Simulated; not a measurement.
The numbers below are computed, except where a source is named.
Species: Ts. Configuration: [Rn] 5f14 6d10 7s2 7p5 (a chosen configuration; the ground configuration is not known).

Level of theory: scalar-relativistic Kohn-Sham, BLYP, spin-polarised, spherical densities, finite nucleus; open shells are filled with parallel spins first (spin-orbit coupling, left out, can overturn this in heavy ions); Fermi nuclear charge, rms radius 6.13 fm (estimated from 0.836 A^(1/3) + 0.57 fm) (a radial shooting solver on a logarithmic mesh with Libxc functionals).

Energy parts (hartree):
part                        energy
total                  -52890.4750
kinetic                 73100.3602
electron-nucleus      -143710.7893
Hartree                 18465.1767
exchange-correlation     -745.2225

Orbitals (lengths in bohr, moments of r in powers of bohr):
orbital  occ.  eigenvalue (hartree)      <r^4>       <r>
1s up       1             -7985.293  4.632e-08  0.008966
1s down     1             -7985.293  4.632e-08  0.008966
2s up       1             -1663.913  5.445e-06   0.03774
2s down     1             -1663.913  5.445e-06   0.03774
2p up       3             -1206.292  7.364e-06   0.03920
2p down     3             -1206.291  7.364e-06   0.03920
3s up       1             -451.2237  0.0001966   0.09922
3s down     1             -451.2234  0.0001966   0.09922
3p up       3             -329.9406  0.0003175    0.1105
3p down     3             -329.9403  0.0003175    0.1105
3d up       5             -263.2112  0.0002611    0.1026
3d down     5             -263.2110  0.0002611    0.1026
4s up       1             -132.2268   0.003646    0.2115
4s down     1             -132.2265   0.003646    0.2115
4p up       3             -93.07491   0.006333    0.2416
4p down     3             -93.07458   0.006333    0.2416
4d up       5             -67.75034   0.007744    0.2499
4d down     5             -67.75000   0.007744    0.2499
4f up       7             -45.14444   0.006835    0.2361
4f down     7             -45.14411   0.006835    0.2361
5s up       1             -36.19432    0.05082    0.4141
5s down     1             -36.19370    0.05082    0.4141
5p up       3             -23.00184    0.09753    0.4853
5p down     3             -23.00128    0.09752    0.4853
5d up       5             -13.60781     0.1621    0.5439
5d down     5             -13.60713     0.1621    0.5439
5f up       7              -5.13937     0.3247    0.6252
5f down     7              -5.13846     0.3246    0.6252
6s up       1              -7.56727     0.7784    0.8214
6s down     1              -7.56574     0.7784    0.8214
6p up       3              -3.78055      1.943     1.024
6p down     3              -3.77914      1.940     1.024
6d up       5              -1.13930      6.685     1.351
6d down     5              -1.13534      6.601     1.348
7s up       1              -0.90234      22.60     1.872
7s down     1              -0.89061      22.35     1.866
7p up       3              -0.22829      142.8     2.856
7p down     2              -0.21227      151.8     2.882

The highest occupied level is 7p down at -5.776 eV. Spin moment in Bohr magnetons: 1. Summed over all electrons, <r^2> = 98.05 bohr^2, which gives a Langevin (diamagnetic) susceptibility term of -77.7 x 10^-6 cm^3/mol. The spin density at the nucleus is -54.70 e/bohr^3 (1s -2.45, 2s 1.19, 3s 0.78, 4s 0.22, 5s 0.57, 6s -0.10, 7s -54.91). The density falls to 0.001 e/bohr^3 at r = 4.87 bohr. The electron density at the nucleus is 6.52e+07 e/bohr^3 (large components only).

Time and hardware: the calculation behind this needed 0.49 s of wall time on one thread (processor not recorded).
